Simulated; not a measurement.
A set of 12 reactions (ligand exchange), with CCSD(T)/CBS values in kJ/mol:

```
                                                                                    reaction      ΔE
                       `NC(=O)[SiH2]Cl` + `C=C[SiH](N)Cl` → `C=C[SiH](Cl)N[SiH2]Cl` + `NC=O`   -75.3
                      `F[SiH]([SiH3])O[SiH3]` + `CB(C)O` → `CB(C)O[SiH3]` + `F[SiH2]O[SiH3]`   -92.8
                                                      `BB[SiH2]C` + HCl → `C[SiH2]Cl` + `BB`  -107.4
                                                   `N[SiH2]P` + `C=CS` → `C=CS[SiH2]N` + PH₃   -52.8
                                                      `OC(F)B(F)F` + HCl → `FB(F)Cl` + `OCF`   -95.8
                                     `C[B](F)[SnH3]` + `[SiH3]S` → `[SiH3][S][SnH3]` + `CBF`   -84.1
                                         `[SiH3]C(Cl)I` + `O[Si]O` → `O[Si]O[SiH3]` + `ClCI`   -97.6
`C[CH2][AlH][AlH][SiH3]` + `O[SiH](F)[SiH3]` → `F[SiH]([SiH3])O[SiH3]` + `C[CH2][AlH][AlH2]`   -90.6
                                                      `BB[SiH2]C` + HBr → `BBr` + `B[SiH2]C`   -74.9
                                   `C[CH2][Mg][OH]` + `O[SiH3]` → `[OH][Mg][O][SiH3]` + `CC`  -187.5
                                                      `BB[SiH2]C` + HBr → `BBBr` + `C[SiH3]`   -95.1
                       `F[SiH2][SiH](Cl)Cl` + `O[SiH2]O` → `O[SiH2]O[SiH](Cl)Cl` + `F[SiH3]`  -140.9
```

Program: an electronic-structure code. Geometries: PBE0-D4/def2-TZVP. ΔE: electronic, gas phase. CCSD(T)/CBS adds triple-zeta CCSD(T) − MP2 to the extrapolated MP2 energy (def2 sets, frozen cores). This one scheme is used for every species. Functionals use def2-TZVPP. B3LYP here is the variant with VWN-RPA as its local correlation; programs differ in this. Elements past krypton have def2 core potentials. For Br, I, Mg, Sn outer-core shells are correlated without core-valence functions, which leaves a few kJ/mol of doubt a bond. Scalar relativity is left out up to krypton. One conformer a species, not always the lowest.

Question: Give the mean, mean absolute and largest difference (level minus CCSD(T)/CBS, kJ/mol) for: B3LYP-D4, ωB97X-V, ωB97M-V, B2PLYP, PBE, B3LYP, HF/def2-TZVPP, MP2/def2-TZVPP, SCS-MP2/def2-TZVPP, CCSD/def2-TZVPP, HF/def2-QZVPP, MP2/def2-QZVPP, MP2/CBS(def2), CCSD/CBS(def2). (Best estimate.)

Answer: the program gave:
| level | mean | mean absolute | largest |
| --- | --- | --- | --- |
| B3LYP-D4 | 1.7 | 3.4 | 11.0 |
| ωB97X-V | 1.8 | 2.8 | 6.0 |
| ωB97M-V | 0.7 | 2.7 | 6.4 |
| B2PLYP | -1.8 | 2.8 | -9.8 |
| PBE | 16.7 | 17.0 | 31.5 |
| B3LYP | 2.2 | 4.9 | -13.0 |
| HF/def2-TZVPP | -17.4 | 17.4 | -32.6 |
| MP2/def2-TZVPP | -5.9 | 5.9 | -9.1 |
| SCS-MP2/def2-TZVPP | -7.7 | 7.7 | -13.0 |
| CCSD/def2-TZVPP | -1.6 | 2.8 | -7.8 |
| HF/def2-QZVPP | -18.6 | 18.6 | -34.4 |
| MP2/def2-QZVPP | -6.5 | 6.5 | -9.8 |
| MP2/CBS(def2) | -6.2 | 6.6 | -10.2 |
| CCSD/CBS(def2) | -2.0 | 2.3 | -4.7 |

The largest T1 diagnostic in the set is 0.016, for `NC=O` (customary mark 0.02).

CCSD(T)/CBS is a level of theory with its own doubt, and the functionals carry their triple-zeta basis error, so these figures describe this set and don't rank the functionals.

Wall-clock times of runs on species here (2 to 15 atoms): PBE0-D4/def2-TZVPP single point (43 runs), 0.2 to 8.5 s each on 2 to 4 threads, plus one NVIDIA H100 GPU for 2 of the runs; wB97X-V/def2-TZVPP single point (43 runs), 0.6 to 16 s each on 2 to 4 threads, plus one NVIDIA H100 GPU for 2 of the runs; wB97M-V/def2-TZVPP single point (43 runs), 0.8 to 23 s each on 2 to 4 threads, plus one NVIDIA H100 GPU for 2 of the runs; CCSD(T)/def2-QZVPP single point (10 runs), 0.95 s to 5.6 min each on 2 to 4 threads, plus one NVIDIA H100 GPU for 2 of the runs; PBE0-D4/def2-TZVP relaxation (43 runs), 0.65 s to 7.6 min each on 2 to 4 threads, plus one NVIDIA H100 GPU for 2 of the runs; PBE0-D4/def2-TZVP vibrational analysis (37 runs), 1.5 s to 5.7 min each on 2 to 4 threads. They ran on various AMD EPYC, Arm Neoverse and Intel Xeon processors (where recorded). Some hosts and some GPUs were shared with other jobs. The program was a development build.
